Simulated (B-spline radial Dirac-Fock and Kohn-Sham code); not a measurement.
**Elastic and transport cross sections of radon for electrons**

Calculated with a radial B-spline solver, using relativistic (Dirac) partial waves in the static field of the Dirac-Fock atom with Furness-McCarthy exchange, without polarisation or absorption potentials. σ_tr1 and σ_tr2 weight the cross section with 1 − P₁ and 1 − P₂ of cos θ; "backward" is the share scattered beyond 90°.

```tsv
energy (eV)	σ (a₀²)	σ_tr1 (a₀²)	σ_tr2 (a₀²)	σ/σ_tr1	backward (%)
6960	4.48	0.298	0.410	15.0	2.2
8130	4.11	0.241	0.347	17.1	1.9
9120	3.86	0.206	0.305	18.8	1.7
9360	3.80	0.198	0.296	19.2	1.6
10000	3.66	0.181	0.275	20.2	1.5
10800	3.51	0.162	0.251	21.6	1.4
11300	3.42	0.152	0.238	22.4	1.3
13000	3.15	0.125	0.201	25.3	1.2
15300	2.87	0.0988	0.165	29.0	0.97
17300	2.67	0.0827	0.142	32.3	0.86
20000	2.45	0.0669	0.118	36.6	0.73
25700	2.11	0.0463	0.0849	45.5	0.55
30000	1.92	0.0368	0.0691	52.2	0.46
31500	1.86	0.0342	0.0647	54.5	0.44
37000	?	?	?	?	?
37600	1.67	0.0263	0.0509	63.7	0.36
45500	1.49	0.0197	0.0392	75.5	0.29
46200	1.47	0.0193	0.0384	76.5	0.28
50000	1.41	0.0171	0.0344	82.1	0.26
69800	1.15	0.0103	0.0216	111	0.17
80600	1.05	0.00832	0.0177	127	0.14
```

**Question.** Fill in the row for 37 keV.

**Answer.** σ = 1.69 a₀², σ_tr1 = 0.0269 a₀², σ_tr2 = 0.0520 a₀², σ/σ_tr1 = 62.8, backward 0.37 %. The ratio σ/σ_tr1 is roughly the number of elastic collisions that randomise the direction.
